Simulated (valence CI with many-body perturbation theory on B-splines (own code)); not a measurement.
Results of a calculation; reference values are marked as such.
# Level structure of Db⁷²⁺

Method: valence CI with perturbative core correlation (CI+MBPT): five valence electrons over a frozen Dirac-Fock core [Ar] 3d10, radial functions for each j: 11 s, 11 p, 10 d, 8 f, 5 g, 2 h, with the one-electron correlation potential Σ1, the two-electron term Σ2, the three-electron term Σ3, Breit, model QED; selected CI, second order for the rest, scaled by the run's own slope (own B-spline code, finite nucleus).

No measured spectrum was set against this ion. As an estimate, large intervals hold to a few tenths of a per cent, small ones and those within an open d or f shell to about a per cent. Among the levels kept, up to 2200 cm⁻¹ of a level comes from second order outside the variational space, and about a tenth of that is noise between levels of different J, which matters for small intervals.

Levels 91 to 135 of 189, with energies above the lowest level, (4s^2 4p1/2^2 4p3/2) J=3/2. "Leading %" is the weight of the configuration and term that name the level; weights of strongly mixed levels are sums over their largest components and can fall short. In the jj column 3d3/2^4 stands for four electrons in 3d with j = 3/2.

```csv
No.,Configuration,Term,J,E (eV),Leading %,Second component,Leading jj,g
91,4s4p²4d²,²P,1/2,1529.8,33,21 % 4s4p²4d² ⁴D,4s 4p1/2^2 4d3/2 4d5/2 (97 %),1.260
92,4s4p³4f,⁴D,1/2,1531.5,57,24 % 4s4p³4f ⁶F,4s 4p1/2^2 4p3/2 4f5/2 (96 %),-0.004
93,4s4p³4f,⁴D,3/2,1532.6,26,18 % 4s4p³4f ⁶F,4s 4p1/2^2 4p3/2 4f5/2 (71 %),0.991
94,4s4p³4f,⁴G,9/2,1540.6,19,13 % 4s4p³4f ⁶F,4s 4p1/2^2 4p3/2 4f5/2 (64 %),1.183
95,4s4p³4f,²F,5/2,1549.0,33,12 % 4s4p³4f ⁴F,4s 4p1/2^2 4p3/2 4f5/2 (85 %),0.934
96,4s4p³4f,²D,3/2,1556.1,34,29 % 4s4p³4f ⁴F,4s 4p1/2^2 4p3/2 4f5/2 (90 %),0.775
97,4s4p³4f,²G,7/2,1558.8,20,14 % 4s4p³4f ⁴H,4s 4p1/2^2 4p3/2 4f5/2 (70 %),0.954
98,4s4p³4f,⁴G,11/2,1565.3,51,25 % 4s4p³4f ⁶F,4s 4p1/2^2 4p3/2 4f7/2 (99 %),1.268
99,4s4p³4f,⁴F,7/2,1570.3,28,15 % 4s4p³4f ⁴D,4s 4p1/2^2 4p3/2 4f7/2 (88 %),1.203
100,4s4p³4f,⁴F,9/2,1570.5,40,20 % 4s4p³4f ²G,4s 4p1/2^2 4p3/2 4f7/2 (85 %),1.227
101,4s4p³4f,²F,5/2,1576.2,32,18 % 4s4p³4f ⁴F,4s 4p1/2^2 4p3/2 4f7/2 (92 %),1.069
102,4s²4p²4d,²D,3/2,1578.0,28,25 % 4s²4p²4d ⁴P,4s^2 4p3/2^2 4d3/2 (89 %),1.187
103,4s²4p²4d,²F,5/2,1578.9,26,26 % 4s²4p²4d ⁴D,4s^2 4p3/2^2 4d3/2 (93 %),1.142
104,4s²4p²4d,²F,7/2,1579.3,41,28 % 4s²4p²4d ²G,4s^2 4p3/2^2 4d3/2 (97 %),1.093
105,4s²4p²4d,⁴P,1/2,1580.7,48,21 % 4s²4p²4d ²P,4s^2 4p3/2^2 4d3/2 (92 %),1.748
106,4s4p³4f,²D,3/2,1585.5,44,22 % 4s4p³4f ⁴F,4s 4p1/2^2 4p3/2 4f7/2 (94 %),0.836
107,4s4p³4f,²F,7/2,1591.8,35,9 % 4s4p³4f ²G,4s 4p1/2^2 4p3/2 4f7/2 (88 %),1.099
108,4s²4p4d4f,⁴I,9/2,1592.3,21,19 % 4s4p³4f ²G,4s 4p1/2^2 4p3/2 4f7/2 (60 %),1.008
109,4s²4p4d4f,⁴I,9/2,1593.1,38,19 % 4s²4p4d4f ²H,4s^2 4p1/2 4d3/2 4f5/2 (64 %),0.918
110,4s²4p²4d,²D,3/2,1595.0,70,12 % 4s²4p²4d ⁴F,4s^2 4p3/2^2 4d3/2 (97 %),0.810
111,4s4p³4f,²D,5/2,1598.2,32,13 % 4s4p³4f ²F,4s 4p1/2^2 4p3/2 4f7/2 (92 %),1.186
112,4s²4p4d4f,⁴G,5/2,1607.6,40,35 % 4s²4p4d4f ²F,4s^2 4p1/2 4d3/2 4f5/2 (96 %),0.792
113,4s²4p4d4f,⁴H,7/2,1611.6,48,34 % 4s²4p4d4f ²G,4s^2 4p1/2 4d3/2 4f5/2 (98 %),0.801
114,4s²4p4d4f,²D,3/2,1616.4,39,28 % 4s²4p4d4f ⁴F,4s^2 4p1/2 4d3/2 4f5/2 (96 %),0.827
115,4s²4p4d4f,²P,1/2,1631.8,41,24 % 4s²4p4d4f ⁴D,4s^2 4p1/2 4d3/2 4f5/2 (98 %),0.955
116,4s²4p4d4f,²G,7/2,1634.3,37,34 % 4s²4p4d4f ⁴H,4s^2 4p1/2 4d3/2 4f5/2 (92 %),0.848
117,4s4p²4d²,⁴F,9/2,1642.9,29,12 % 4s4p²4d² ⁶D,4s 4p1/2^2 4d5/2^2 (88 %),1.249
118,4s²4p4d4f,²F,5/2,1644.7,38,16 % 4s²4p4d4f ⁴G,4s^2 4p1/2 4d3/2 4f5/2 (87 %),0.855
119,4s²4p4d4f,²D,3/2,1645.8,40,25 % 4s²4p4d4f ⁴F,4s^2 4p1/2 4d3/2 4f5/2 (94 %),0.822
120,4s²4p4d4f,²H,9/2,1646.9,24,22 % 4s²4p4d4f ⁴H,4s^2 4p1/2 4d3/2 4f7/2 (93 %),1.026
121,4s²4p4d4f,⁴G,7/2,1648.4,25,20 % 4s²4p4d4f ⁴F,4s^2 4p1/2 4d3/2 4f7/2 (96 %),1.063
122,4s4p²4d²,²D,5/2,1650.8,13,12 % 4s4p²4d² ⁴P,4s 4p1/2^2 4d5/2^2 (82 %),1.309
123,4s²4p4d4f,⁴D,5/2,1653.2,22,17 % 4s²4p4d4f ⁴F,4s^2 4p1/2 4d3/2 4f7/2 (78 %),1.177
124,4s²4p4d4f,⁴I,11/2,1653.8,34,29 % 4s²4p4d4f ²I,4s^2 4p1/2 4d3/2 4f7/2 (96 %),0.998
125,4s²4p4d4f,⁴P,3/2,1656.6,29,19 % 4s²4p4d4f ⁴D,4s^2 4p1/2 4d3/2 4f7/2 (97 %),1.425
126,4s4p²4d²,²D,3/2,1662.0,25,15 % 4s4p²4d² ⁴F,4s 4p1/2^2 4d5/2^2 (95 %),1.055
127,4s4p²4d²,²F,7/2,1662.1,25,10 % 4s4p²4d² ²G,4s 4p1/2^2 4d5/2^2 (93 %),1.086
128,4s4p²4d²,⁴P,1/2,1669.2,41,20 % 4s4p²4d² ²S,4s 4p1/2^2 4d5/2^2 (97 %),1.954
129,4s²4p4d4f,²F,7/2,1679.7,32,12 % 4s²4p4d4f ⁴G,4s^2 4p1/2 4d3/2 4f7/2 (86 %),1.117
130,4s²4p²4d,²F,7/2,1681.7,47,36 % 4s²4p²4d ⁴D,4s^2 4p3/2^2 4d5/2 (92 %),1.231
131,4s²4p4d4f,²G,9/2,1681.7,24,16 % 4s²4p4d4f ⁴H,4s^2 4p1/2 4d3/2 4f7/2 (76 %),1.096
132,4s²4p²4d,⁴F,9/2,1683.1,55,29 % 4s²4p²4d ²G,4s^2 4p3/2^2 4d5/2 (84 %),1.219
133,4s²4p4d4f,²D,5/2,1687.2,33,18 % 4s²4p4d4f ⁴D,4s^2 4p1/2 4d3/2 4f7/2 (93 %),1.209
134,4s²4p²4d,²P,1/2,1691.7,61,23 % 4s²4p²4d ²S,4s^2 4p3/2^2 4d5/2 (98 %),1.112
135,4p⁵,²P°,3/2,1700.0,76,8 % 4s4p³4d ²P°,4p1/2^2 4p3/2^3 (76 %),1.305
```

Where two levels of one J and parity lie close, their mixing, g and order are uncertain.

Timing: the run behind this took 5.2 min (wall time) on one thread of Intel Xeon Platinum 8488C (Sapphire Rapids). The host was shared, so the time is rough.
